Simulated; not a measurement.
Born–Oppenheimer molecular dynamics of BFH4O2 (8 atoms, charge 0, multiplicity 1). It starts at the highest image of a converged band. Of that band: Neighbouring images differ by up to 2.1 eV, so the band resolves the path poorly. A vibrational analysis at the climbing image gives one clearly imaginary mode, 1470i cm⁻¹: a first-order saddle point.

Theory: RKS CAM-B3LYP-D4/def2-SVP.

```yaml
ensemble: NVE (velocity Verlet)
time_step: 0.5 fs
steps_asked: 200
starting_velocities_drawn_for: 100 K
seed: 4133
```

Frames 1 fs apart, positions in Å, forces in eV/Å.

Velocities at 65 fs (Å/ps):

```
B 3.07 -3.81 -6.72
O -2.71 -3.97 11.98
H -7.04 18.58 20.47
O 3.99 -2.45 -4.21
H 35.41 31.72 37.61
F -4.90 2.66 -1.09
H 10.89 9.40 -36.15
H 0.06 32.93 -52.76
```

```xyz
8
Properties=species:S:1:pos:R:3:forces:R:3 time_fs=65 energy_less_start_eV=-0.679 T=976
B 0.281 0.451 -0.357 -1.12 -1.61 -0.49
O -0.292 -0.067 2.001 -0.37 -0.05 -0.59
H -0.760 -0.580 1.317 -0.40 0.29 0.54
O 1.177 -0.617 -0.316 0.61 1.78 -1.33
H 2.014 -0.411 -0.839 -1.48 -0.32 1.32
F -1.056 0.050 -0.446 1.95 0.76 -0.02
H 0.551 1.628 -0.552 -0.07 -0.55 0.22
H 0.553 -0.505 1.950 0.88 -0.29 0.35
8
Properties=species:S:1:pos:R:3:forces:R:3 time_fs=66 energy_less_start_eV=-0.657 T=949
B 0.284 0.446 -0.364 -1.19 -1.28 -0.72
O -0.295 -0.071 2.013 -0.11 0.43 0.00
H -0.770 -0.560 1.339 -0.85 -0.13 -0.03
O 1.181 -0.619 -0.321 0.69 1.92 -1.22
H 2.042 -0.381 -0.795 -1.63 -0.44 1.26
F -1.060 0.052 -0.447 2.16 0.74 0.03
H 0.562 1.634 -0.587 -0.15 -0.87 0.34
H 0.558 -0.474 1.899 1.08 -0.37 0.34
8
Properties=species:S:1:pos:R:3:forces:R:3 time_fs=67 energy_less_start_eV=-0.682 T=980
B 0.285 0.441 -0.372 -1.25 -1.05 -0.89
O -0.298 -0.075 2.025 0.79 0.51 0.36
H -0.788 -0.542 1.361 -1.12 -0.45 -0.45
O 1.186 -0.620 -0.326 0.24 1.87 -0.83
H 2.055 -0.355 -0.739 -1.22 -0.40 0.91
F -1.063 0.056 -0.448 2.31 0.71 0.05
H 0.571 1.632 -0.619 -0.21 -1.04 0.44
H 0.572 -0.446 1.851 0.45 -0.14 0.40
8
Properties=species:S:1:pos:R:3:forces:R:3 time_fs=68 energy_less_start_eV=-0.720 T=1028
B 0.286 0.434 -0.381 -1.30 -0.95 -1.00
O -0.300 -0.078 2.037 1.64 0.24 0.19
H -0.816 -0.528 1.379 -0.98 -0.46 -0.42
O 1.190 -0.620 -0.332 -0.70 1.60 -0.29
H 2.056 -0.333 -0.674 -0.29 -0.18 0.40
F -1.065 0.059 -0.449 2.38 0.64 0.06
H 0.578 1.621 -0.646 -0.22 -1.02 0.50
H 0.591 -0.419 1.807 -0.53 0.12 0.56
8
Properties=species:S:1:pos:R:3:forces:R:3 time_fs=69 energy_less_start_eV=-0.737 T=1050
B 0.285 0.427 -0.390 -1.33 -0.95 -1.05
O -0.301 -0.082 2.049 1.87 -0.15 -0.39
H -0.853 -0.518 1.394 -0.43 -0.17 0.02
O 1.195 -0.618 -0.338 -1.76 1.18 0.17
H 2.055 -0.313 -0.606 0.79 0.15 -0.03
F -1.066 0.063 -0.450 2.37 0.55 0.04
H 0.583 1.599 -0.669 -0.20 -0.82 0.51
H 0.605 -0.392 1.768 -1.31 0.21 0.72
8
Properties=species:S:1:pos:R:3:forces:R:3 time_fs=70 energy_less_start_eV=-0.748 T=1066
B 0.283 0.418 -0.400 -1.32 -1.04 -1.05
O -0.302 -0.085 2.061 1.47 -0.42 -0.95
H -0.894 -0.509 1.409 0.25 0.17 0.55
O 1.198 -0.616 -0.344 -2.21 0.85 0.33
H 2.061 -0.291 -0.538 1.27 0.32 -0.16
F -1.066 0.067 -0.451 2.28 0.44 0.02
H 0.586 1.570 -0.687 -0.14 -0.45 0.47
H 0.606 -0.362 1.736 -1.59 0.13 0.78
8
Properties=species:S:1:pos:R:3:forces:R:3 time_fs=71 energy_less_start_eV=-0.781 T=1108
B 0.280 0.409 -0.411 -1.26 -1.18 -1.00
O -0.301 -0.089 2.072 0.65 -0.43 -1.14
H -0.932 -0.499 1.429 0.80 0.40 0.88
O 1.200 -0.614 -0.349 -1.62 0.83 0.28
H 2.078 -0.266 -0.471 0.71 0.12 -0.07
F -1.065 0.072 -0.452 2.11 0.30 -0.01
H 0.588 1.537 -0.700 -0.06 0.05 0.39
H 0.593 -0.332 1.712 -1.32 -0.09 0.66
8
Properties=species:S:1:pos:R:3:forces:R:3 time_fs=72 energy_less_start_eV=-0.803 T=1134
B 0.276 0.399 -0.423 -1.14 -1.27 -0.93
O -0.300 -0.092 2.083 -0.37 -0.19 -0.78
H -0.964 -0.486 1.457 1.02 0.43 0.90
O 1.201 -0.611 -0.355 -0.42 0.98 0.30
H 2.102 -0.240 -0.405 -0.45 -0.31 -0.04
F -1.062 0.076 -0.453 1.86 0.14 -0.05
H 0.589 1.504 -0.710 0.03 0.58 0.29
H 0.567 -0.302 1.694 -0.53 -0.38 0.31
8
Properties=species:S:1:pos:R:3:forces:R:3 time_fs=73 energy_less_start_eV=-0.776 T=1100
B 0.271 0.388 -0.436 -0.93 -1.19 -0.85
O -0.300 -0.096 2.093 -1.24 0.23 0.06
H -0.986 -0.468 1.493 0.84 0.27 0.60
O 1.202 -0.607 -0.360 0.64 1.06 0.48
H 2.122 -0.217 -0.339 -1.46 -0.70 -0.18
F -1.059 0.081 -0.454 1.53 -0.03 -0.08
H 0.590 1.476 -0.717 0.10 1.01 0.19
H 0.536 -0.276 1.679 0.52 -0.65 -0.22
8
Properties=species:S:1:pos:R:3:forces:R:3 time_fs=74 energy_less_start_eV=-0.732 T=1045
B 0.264 0.375 -0.450 -0.61 -0.82 -0.79
O -0.300 -0.100 2.104 -1.38 0.67 1.04
H -1.000 -0.448 1.536 0.27 -0.05 0.05
O 1.203 -0.603 -0.365 1.20 0.91 0.73
H 2.128 -0.201 -0.276 -1.93 -0.89 -0.41
F -1.054 0.086 -0.455 1.12 -0.23 -0.11
H 0.592 1.458 -0.722 0.10 1.18 0.14
H 0.510 -0.256 1.661 1.22 -0.77 -0.64
8
Properties=species:S:1:pos:R:3:forces:R:3 time_fs=75 energy_less_start_eV=-0.721 T=1030
B 0.258 0.362 -0.464 -0.17 -0.15 -0.77
O -0.300 -0.104 2.115 -0.47 0.96 1.62
H -1.011 -0.429 1.578 -0.46 -0.40 -0.56
O 1.205 -0.598 -0.370 1.17 0.52 0.93
H 2.116 -0.193 -0.216 -1.77 -0.82 -0.60
F -1.050 0.090 -0.456 0.64 -0.43 -0.15
H 0.596 1.452 -0.726 0.03 1.05 0.14
H 0.496 -0.243 1.638 1.03 -0.72 -0.61
8
Properties=species:S:1:pos:R:3:forces:R:3 time_fs=76 energy_less_start_eV=-0.730 T=1040
B 0.251 0.349 -0.479 0.37 0.73 -0.75
O -0.301 -0.106 2.126 0.83 0.97 1.47
H -1.027 -0.413 1.616 -0.90 -0.57 -0.89
O 1.207 -0.593 -0.374 0.55 -0.10 0.95
H 2.087 -0.193 -0.162 -1.01 -0.50 -0.64
F -1.045 0.095 -0.457 0.10 -0.64 -0.20
H 0.599 1.455 -0.728 -0.09 0.68 0.18
H 0.490 -0.237 1.609 0.15 -0.57 -0.12
```

Of the whole run (100 fs, mean temperature of the second half 915 K): The conserved energy stayed within 0.19 meV per atom of its start (net change 0.057 meV per atom), so the integration is sound. The kinetic energy rose, since the run started high on the potential surface and went downhill. It ends in pieces (BFH2O + H2O), so much of that is their flight and rotation, not heat. A run of 0.1 ps of so small a system gives no equilibrium averages. The orbitals stay closed-shell, which can raise the energy where a bond breaks towards radicals; this wasn't checked here.

Run time: 2.6 min on 2 threads of Intel(R) Xeon(R) 6975P-C (Granite Rapids) (shared host), peak memory 0.17 GiB.
